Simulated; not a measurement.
A set of 12 reactions (ligand exchange), with CCSD(T)/CBS values in kJ/mol:

| reaction | ΔE |
| --- | --- |
| `C=C=[C](F)[SnH3]` + HCl → `[Cl][SnH3]` + `C=C=CF` | -101.4 |
| `B[SiH2][CH]1[NH][AlH]1` + `N[SiH2]F` → `B[SiH2]N[SiH2]F` + `[CH2]1[NH][AlH]1` | -41.4 |
| `CO[SiH](N)O` + NH₃ → `N[SiH](N)O` + CH₃OH | 46.0 |
| `BOB(N)Cl` + `O[SiH2]S[SiH3]` → `BO[SiH2]S[SiH3]` + `NB(O)Cl` | -14.7 |
| `B[SiH2][CH]1[NH][AlH]1` + H–F → `B[SiH2]F` + `[CH2]1[NH][AlH]1` | -119.9 |
| `O[SiH2]O[SiH](O)O` + `N[Si](O)(F)F` → `O[SiH2]N[Si](O)(F)F` + `O[SiH](O)O` | 57.0 |
| `O[SiH2]B(F)F` + H₂Se → `O[SiH2][SeH]` + `FBF` | -102.1 |
| `C[SiH2]C(C)=S` + `CN[SiH3]` → `C[SiH2]N(C)[SiH3]` + `CC=S` | -58.1 |
| `B[SiH2]C[SiH3]` + `SC1CO1` → `[SiH3]SC1CO1` + `B[SiH2]C` | -55.1 |
| `NB(Cl)Cl` + `OCC(F)(F)F` → `FC(F)(F)COB(Cl)Cl` + NH₃ | -0.1 |
| `B[SiH](B)CF` + `N[AsH2]` → `B[AsH]N` + `B[SiH2]CF` | -36.0 |
| `C[Se][SiH3]` + `BN[SiH2]Cl` → `BN([SiH3])[SiH2]Cl` + `C[SeH]` | 19.9 |

Isolated molecules relaxed with PBE0-D4/def2-TZVP; ΔE leaves out vibrations. CCSD(T)/CBS adds triple-zeta CCSD(T) − MP2 to the extrapolated MP2 energy (def2 sets, frozen cores). This one scheme is used for every species. DFT in def2-TZVPP. B3LYP here is the variant with VWN-RPA as its local correlation; programs differ in this. Elements past krypton have def2 core potentials. For As, Se, Sn outer-core shells are correlated without core-valence functions, which leaves a few kJ/mol of doubt a bond. Scalar relativity is left out up to krypton. Each species was taken in one conformer, which may not be the lowest.

Problem. Give the mean, mean absolute and largest difference (level minus CCSD(T)/CBS, kJ/mol) for: PBE-D4, r2SCAN-D4, PBE0-D4, B3LYP-D4, ωB97X-V, B2PLYP, r2SCAN, PBE0, B3LYP, MP2/def2-TZVPP, SCS-MP2/def2-TZVPP, HF/def2-QZVPP, MP2/def2-QZVPP, SCS-MP2/def2-QZVPP. (Best estimate.)

Solution. The program gave:
| level | mean | mean absolute | largest |
| --- | --- | --- | --- |
| PBE-D4 | 3.7 | 6.1 | 11.5 |
| r2SCAN-D4 | 0.4 | 2.4 | 4.9 |
| PBE0-D4 | 1.9 | 4.2 | 7.2 |
| B3LYP-D4 | 0.0 | 2.3 | -6.5 |
| ωB97X-V | -0.4 | 3.1 | -9.5 |
| B2PLYP | -0.6 | 2.6 | -13.5 |
| r2SCAN | 0.5 | 2.9 | 6.0 |
| PBE0 | 2.0 | 4.9 | 10.8 |
| B3LYP | 0.2 | 5.6 | -19.7 |
| MP2/def2-TZVPP | -1.0 | 2.6 | 7.2 |
| SCS-MP2/def2-TZVPP | -1.3 | 2.1 | -7.9 |
| HF/def2-QZVPP | -4.4 | 9.4 | -39.5 |
| MP2/def2-QZVPP | -1.3 | 2.2 | -10.0 |
| SCS-MP2/def2-QZVPP | -1.6 | 2.2 | -7.8 |

The largest T1 diagnostic in the set is 0.016, for `CC=S` (customary mark 0.02).

CCSD(T)/CBS is a level of theory with its own doubt, and the functionals carry their triple-zeta basis error, so these figures describe this set and don't rank the functionals.

Wall times of runs on species here (2 to 16 atoms): PBE-D4/def2-TZVPP single point (45 runs), 0.2 to 16 s each on 2 to 4 threads, plus one NVIDIA H100 GPU for 4 of the runs; r2SCAN-D4/def2-TZVPP single point (45 runs), 0.5 to 18 s each on 2 to 4 threads, plus one NVIDIA H100 GPU for 4 of the runs; MP2/def2-QZVPP single point (39 runs), 4 to 42 s each on 2 to 4 threads, plus one NVIDIA H100 GPU for 4 of the runs; PBE0-D4/def2-TZVP vibrational analysis (36 runs), 1.2 s to 4 min each on 2 to 4 threads, plus one NVIDIA H100 GPU for 2 of the runs. They ran on various AMD EPYC, Arm Neoverse and Intel Xeon processors (where recorded). Some hosts and some GPUs were shared, so the times are rough. The program was a development build.
